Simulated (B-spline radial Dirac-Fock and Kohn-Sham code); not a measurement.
**Photoabsorption cross section of Sc²⁰⁺ by shell**

System: scandium as Sc²⁰⁺, configuration 1s1.

The computed values come from a radial finite-basis atomic code: relativistic photoionisation of the one electron in the potential of the finite nucleus, all multipoles.

Computed thresholds (eV): K 6033.8.

```tsv
photon energy (eV)	total (b)	K (%)
10700	2931	100.0
12000	2120	100.0
40000	60.00	100.0
101000	3.376	100.0
150000	0.9784	100.0
200000	0.4010	100.0
```

Problem. With what power of the photon energy does the total fall between 150000 and 200000 eV?

Solution. As E^-3.10. The non-relativistic Born limit for an s electron far above threshold is E^-3.5; near threshold and at relativistic energies the fall is slower.
